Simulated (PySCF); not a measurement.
PySCF input (MN15/def2-TZVPD):

```python
from pyscf import gto, scf, dft

mol = gto.M(
    atom='''
    C     1.18568515   -0.00032916   -0.46617828
    C     0.18032070   -0.08185939    0.39341782
    O    -1.18095614    0.08485778   -0.01543692
    H     2.14850649   -0.15859626    0.05200681
    H     0.15785057   -0.27079231    1.47459053
    H    -1.05474301    0.24365758   -0.96653919
    ''',
    basis='def2-tzvpd',
    charge=-1,
    spin=0,
    verbose=4,
)

mf = dft.RKS(mol, xc='mn15').density_fit(auxbasis='def2-universal-jkfit')
mf.grids.level = 4
mf.conv_tol = 1e-9
mf.max_cycle = 100
mf.max_memory = 1500
mf.kernel()
if not mf.converged:
    mf = mf.newton()
    mf.kernel(mf.make_rdm1())
mf.analyze()
```

Output:

```
PySCF version 2.14.0

[INPUT] verbose = 4
[INPUT] num. atoms = 6
[INPUT] num. electrons = 24
[INPUT] charge = -1
[INPUT] spin (= nelec alpha-beta = 2S) = 0
[INPUT] symmetry False subgroup None
[INPUT] Mole.unit = angstrom
[INPUT] Symbol           X                Y                Z      unit          X                Y                Z       unit  Magmom
[INPUT]  1 C      1.185685150000  -0.000329160000  -0.466178280000 AA    2.240620203464  -0.000622022251  -0.880949274421 Bohr   0.0
[INPUT]  2 C      0.180320700000  -0.081859390000   0.393417820000 AA    0.340756737590  -0.154691827824   0.743451932323 Bohr   0.0
[INPUT]  3 O     -1.180956140000   0.084857780000  -0.015436920000 AA   -2.231683669724   0.160357963739  -0.029171551007 Bohr   0.0
[INPUT]  4 H      2.148506490000  -0.158596260000   0.052006810000 AA    4.060088842951  -0.299703495780   0.098278627512 Bohr   0.0
[INPUT]  5 H      0.157850570000  -0.270792310000   1.474590530000 AA    0.298294345906  -0.511723302538   2.786572247577 Bohr   0.0
[INPUT]  6 H     -1.054743010000   0.243657580000  -0.966539190000 AA   -1.993175420699   0.460446094374  -1.826494357759 Bohr   0.0

nuclear repulsion = 62.7919420589347
number of shells = 55
number of NR pGTOs = 192
number of NR cGTOs = 141
basis = def2-tzvpd
ecp = {}

******** <class 'pyscf.df.df_jk.DFRKS'> ********
method = DFRKS
initial guess = minao
damping factor = 0
level_shift factor = 0
DIIS = <class 'pyscf.scf.diis.CDIIS'>
diis_start_cycle = 1
diis_space = 8
diis_damp = 0
SCF conv_tol = 1e-09
SCF conv_tol_grad = None
SCF max_cycles = 100
direct_scf = False
XC library pyscf.dft.libxc version 7.1.2
    S. Lehtola, C. Steigemann, M. J. T. Oliveira, and M. A. L. Marques,  SoftwareX 7, 1–5 (2018)
XC functionals = mn15
    H. S. Yu, X. He, S. L. Li, and D. G. Truhlar,  Chem. Sci. 7, 5032–5051 (2016)
    H. S. Yu, X. He, S. L. Li, and D. G. Truhlar,  Chem. Sci. 7, 5032–5051 (2016)
radial grids:
    Treutler-Ahlrichs [JCP 102, 346 (1995); DOI:10.1063/1.469408] (M4) radial grids

becke partition: Becke, JCP 88, 2547 (1988); DOI:10.1063/1.454033
pruning grids: <function nwchem_prune>
grids dens level: 4
symmetrized grids: False
atomic radii adjust function: <function treutler_atomic_radii_adjust>
small_rho_cutoff = 0
Set gradient conv threshold to 3.16228e-05
Initial guess from minao.
tot grids = 132600
******** <class 'pyscf.df.df.DF'> ********
auxbasis = def2-universal-jkfit
init E= -153.201375665691
  HOMO = -0.246966490603828  LUMO = -0.0150745338847784  gap/eV = 6.31010
cycle= 1 E= -152.918686449352  delta_E= 0.283  |g|= 0.749  |ddm|=  2.2
  HOMO = 0.111834484725094  LUMO = 0.218212274498242  gap/eV = 2.89469
[...]
cycle= 12 E= -153.056523360317  delta_E= -6.95e-11  |g|= 2.14e-06  |ddm|= 0.000999
  HOMO = -0.0159750574934989  LUMO = 0.202026633928419  gap/eV = 5.93213
Extra cycle  E= -153.056523360319  delta_E= -1.42e-12  |g|= 2.27e-06  |ddm|= 9.17e-05
converged SCF energy = -153.056523360319
**** SCF Summaries ****
Total Energy =                        -153.056523360318778
Nuclear Repulsion Energy =              62.791942058934723
One-electron Energy =                 -337.443540899999050
Two-electron Energy =                  121.595075480745564
Two-electron Coulomb Energy =          142.079936813916277
DFT Exchange-Correlation Energy =      -20.484861333170713
HOMO-LUMO gap [eV] =                     5.932128178294735
**** MO energy ****
MO #1   energy= -18.617779499209   occ= 2
MO #2   energy= -9.86120197046535  occ= 2
MO #3   energy= -9.77299827585946  occ= 2
MO #4   energy= -0.856955433347579 occ= 2
MO #5   energy= -0.53854283690178  occ= 2
MO #6   energy= -0.404630871332824 occ= 2
MO #7   energy= -0.287247213684356 occ= 2
MO #8   energy= -0.253779450057209 occ= 2
MO #9   energy= -0.208962376382786 occ= 2
MO #10  energy= -0.182232120995813 occ= 2
MO #11  energy= -0.0410074059535219 occ= 2
MO #12  energy= -0.0159750574934989 occ= 2
MO #13  energy= 0.202026633928419  occ= 0
MO #14  energy= 0.223810372148132  occ= 0
MO #15  energy= 0.229652477672062  occ= 0
MO #16  energy= 0.257678031065681  occ= 0
MO #17  energy= 0.267973160100654  occ= 0
MO #18  energy= 0.27047328630327   occ= 0
MO #19  energy= 0.298919848264872  occ= 0
MO #20  energy= 0.307795334060225  occ= 0
MO #21  energy= 0.323070195046478  occ= 0
MO #22  energy= 0.357733374731433  occ= 0
MO #23  energy= 0.371552115781567  occ= 0
MO #24  energy= 0.410358182173773  occ= 0
MO #25  energy= 0.415172726452453  occ= 0
MO #26  energy= 0.423572519038336  occ= 0
MO #27  energy= 0.440564494284839  occ= 0
MO #28  energy= 0.454807605152754  occ= 0
MO #29  energy= 0.463977982790764  occ= 0
MO #30  energy= 0.464011069169408  occ= 0
MO #31  energy= 0.47306220320637   occ= 0
MO #32  energy= 0.491996041889793  occ= 0
MO #33  energy= 0.506785361306645  occ= 0
MO #34  energy= 0.519167125188916  occ= 0
MO #35  energy= 0.539756099377246  occ= 0
MO #36  energy= 0.542505956226047  occ= 0
MO #37  energy= 0.557408092091038  occ= 0
MO #38  energy= 0.562961854053339  occ= 0
MO #39  energy= 0.600081011089661  occ= 0
MO #40  energy= 0.601634435477742  occ= 0
MO #41  energy= 0.617106961553766  occ= 0
MO #42  energy= 0.628894668004951  occ= 0
MO #43  energy= 0.670986457331031  occ= 0
MO #44  energy= 0.685654334515062  occ= 0
MO #45  energy= 0.71385584203301   occ= 0
MO #46  energy= 0.731631493776242  occ= 0
MO #47  energy= 0.740963686635321  occ= 0
MO #48  energy= 0.763208117892699  occ= 0
MO #49  energy= 0.773863553098355  occ= 0
MO #50  energy= 0.783286495821257  occ= 0
MO #51  energy= 0.822587037142955  occ= 0
MO #52  energy= 0.831682006346224  occ= 0
MO #53  energy= 0.861897250391745  occ= 0
MO #54  energy= 0.86283003064903   occ= 0
MO #55  energy= 0.920801697898783  occ= 0
MO #56  energy= 0.935306293413317  occ= 0
MO #57  energy= 0.980489635425616  occ= 0
MO #58  energy= 0.988734146917479  occ= 0
MO #59  energy= 1.02136020697056   occ= 0
MO #60  energy= 1.02809340312993   occ= 0
MO #61  energy= 1.10951489050561   occ= 0
MO #62  energy= 1.13179415374897   occ= 0
MO #63  energy= 1.15438573872349   occ= 0
MO #64  energy= 1.17831423678259   occ= 0
MO #65  energy= 1.26154298794719   occ= 0
MO #66  energy= 1.28546502893826   occ= 0
MO #67  energy= 1.29830771112853   occ= 0
MO #68  energy= 1.35686667183867   occ= 0
MO #69  energy= 1.44099784725118   occ= 0
MO #70  energy= 1.45659293668079   occ= 0
MO #71  energy= 1.50380488161725   occ= 0
MO #72  energy= 1.5996144455392    occ= 0
MO #73  energy= 1.66873640649899   occ= 0
MO #74  energy= 1.73604647654085   occ= 0
MO #75  energy= 1.82658915886437   occ= 0
MO #76  energy= 1.92217516890629   occ= 0
MO #77  energy= 1.93138657392785   occ= 0
MO #78  energy= 1.98107453819274   occ= 0
MO #79  energy= 2.01514304013574   occ= 0
MO #80  energy= 2.04824413180326   occ= 0
MO #81  energy= 2.10938682476891   occ= 0
MO #82  energy= 2.10976495048312   occ= 0
MO #83  energy= 2.13101088526635   occ= 0
MO #84  energy= 2.15635404803017   occ= 0
MO #85  energy= 2.23878337021043   occ= 0
MO #86  energy= 2.24898625891595   occ= 0
MO #87  energy= 2.34607020792802   occ= 0
MO #88  energy= 2.39142469952308   occ= 0
MO #89  energy= 2.40950103982599   occ= 0
MO #90  energy= 2.469216541885     occ= 0
MO #91  energy= 2.57464527348247   occ= 0
MO #92  energy= 2.63271792628046   occ= 0
MO #93  energy= 2.69390448983242   occ= 0
MO #94  energy= 2.7347327988947    occ= 0
MO #95  energy= 2.81777041265054   occ= 0
MO #96  energy= 2.82562226898545   occ= 0
MO #97  energy= 2.90025927564509   occ= 0
MO #98  energy= 2.90783659653605   occ= 0
MO #99  energy= 3.01976885986422   occ= 0
MO #100 energy= 3.02591132090188   occ= 0
MO #101 energy= 3.0856021457002    occ= 0
MO #102 energy= 3.12276461003767   occ= 0
MO #103 energy= 3.17523215423553   occ= 0
MO #104 energy= 3.17825539245149   occ= 0
MO #105 energy= 3.19531813029154   occ= 0
MO #106 energy= 3.27705482006414   occ= 0
MO #107 energy= 3.3088628260552    occ= 0
[...]
```

It need not be the lowest isomer of its formula. Whether it binds its extra electron was not tested at this geometry.
